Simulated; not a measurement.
Reactions of CH$_{6}$ClGaSi (`[CH3][Ga]([SiH3])[Cl]`).

Computed with an electronic-structure code on PBE0-D4/def2-TZVP structures; ΔE is electronic, products minus reactants. CBS: MP2 limit from def2 TZ/QZ plus the TZ coupled-cluster correction, frozen cores. This one scheme is used for every species, atoms too. DFT in def2-TZVPP. B3LYP here is the variant with VWN-RPA as its local correlation; programs differ in this. Open shells (•) are unrestricted, without spin–orbit coupling. Spin–orbit coupling would lower the free atoms: a little for Cl. def2 core potentials past Kr. For Ga, I, Sn outer-core shells are correlated without core-valence functions, so the limit isn't a true one: a few kJ/mol of doubt a bond, and 10 to 20 or more in all where bonds break to atoms. Scalar relativity is left out up to krypton. Each species was taken in one conformer, which may not be the lowest.

```
                                                                         reaction  CCSD(T)/CBS(def2) (kJ/mol)
                       `[CH3][Ga]([SiH3])[Cl]` + HI → `[CH3][Ga]([Cl])[I]` + SiH₄                           ?
                    `[CH3][Ga]([SiH3])[Cl]` + NH₃ → `[CH3][Ga]([NH2])[Cl]` + SiH₄                           ?
                     `[CH3][Ga]([SiH3])[Cl]` + HCl → `[CH3][Ga]([Cl])[Cl]` + SiH₄                        -104
                               `[CH3][Ga]([SiH3])[Cl]` → Cl• + `[CH3][Ga][SiH3]`•                           ?
`[CH3][Ga]([SiH3])[Cl]` + `[OH][Sn][Cl]` → `[SiH3][O][Sn][Cl]` + `[CH3][GaH][Cl]`                         -90
                     `[CH3][Ga]([SiH3])[Cl]` + H–F → `[CH3][Ga]([F])[SiH3]` + HCl                          36
 `[CH3][Ga]([SiH3])[Cl]` + `CO[SiH](O)F` → `CO[SiH](F)O[SiH3]` + `[CH3][GaH][Cl]`                         -82
              `[CH3][Ga]([SiH3])[Cl]` + `N=C=O` → `[CH3][Ga]([Cl])[N]=C=O` + SiH₄                         -71
                 `[CH3][Ga]([SiH3])[Cl]` + `C#CCO` → `C#CCOC` + `[SiH3][GaH][Cl]`                          89
                          `[CH3][Ga]([SiH3])[Cl]` + H₂ → `[CH3][GaH][SiH3]` + HCl                         124
```

(1) Fill in the missing values. (Best estimate.)

Largest T1 diagnostic: 0.018, for `N=C=O`.

Results:

(1) The calculation gave: `[CH3][Ga]([SiH3])[Cl]` + HI → `[CH3][Ga]([Cl])[I]` + SiH₄: -119.5 kJ/mol; `[CH3][Ga]([SiH3])[Cl]` + NH₃ → `[CH3][Ga]([NH2])[Cl]` + SiH₄: -31.1 kJ/mol; `[CH3][Ga]([SiH3])[Cl]` → Cl• + `[CH3][Ga][SiH3]`•: +467.8 kJ/mol.

Wall-clock times of runs on species here (2 to 13 atoms): PBE0-D4/def2-TZVPP single point (23 runs), 0.05 to 11 s each on 2 to 4 threads, plus one NVIDIA H100 GPU for one of the runs; PBE0-D4/def2-TZVP relaxation (23 runs), 0.15 to 97 s each on 2 to 4 threads, plus one NVIDIA H100 GPU for one of the runs; CCSD(T)/def2-TZVPP single point (23 runs), 0.1 s to 4.5 min each on 2 to 4 threads, plus one NVIDIA H100 GPU for 3 of the runs; PBE0-D4/def2-TZVP vibrational analysis (22 runs), 0.15 s to 4.1 min each on 2 to 4 threads. They ran on various AMD EPYC, Arm Neoverse and Intel Xeon processors (where recorded). Some hosts and some GPUs were shared, and the program was a development build.
